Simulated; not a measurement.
Coupled-cluster diagnostics for B₈C₂.

Geometry of the singlet (PBE0-D4/def2-SVP):

Cartesian coordinates in Å:
```
B -1.246 -0.102 0.688
B 1.747 -0.245 -0.249
B -0.125 1.281 -2.305
B -1.656 -0.749 2.038
B 0.765 0.540 -1.299
B -1.061 0.658 -0.782
B 1.120 -0.991 1.371
B -1.605 1.444 -2.008
C 2.374 -0.937 0.771
C -0.312 -0.898 1.774
```

Correlated methods freeze 10 core orbitals. Another isomer (singlet) lies 3.00 eV lower at PBE0-D4/def2-TZVP; other spin states weren't run for this one.

(1) Estimate the CCSD(T) correlation energy, the shares of MP2 and (T), T1 and the reference's ⟨S²⟩ for: charge 0, singlet, own geometry in def2-SVP; and the rough time on 4 threads of Arm Neoverse V1 on a shared host.

Results:

(1) 
| state | basis | correlation (eV) | MP2 share (%) | (T) share (%) | T1 | ⟨S²⟩ (pure) | wall time | remarks |
| --- | --- | --- | --- | --- | --- | --- | --- | --- |
| charge 0, singlet, own geometry | def2-SVP | -26.565 | 89.8 | 7.0 | 0.031 | 0.00 (0.00) | 20 s | large T1 (0.031), restricted SCF unstable |
Customary marks for T1 are 0.02 (closed shells), 0.045 (open shells) and about 0.05 (3d metals). T1 exceeds 0.02 in 1 of 1 rows and 0.045 in 0; the higher it lies, the less the single-reference result can be trusted.
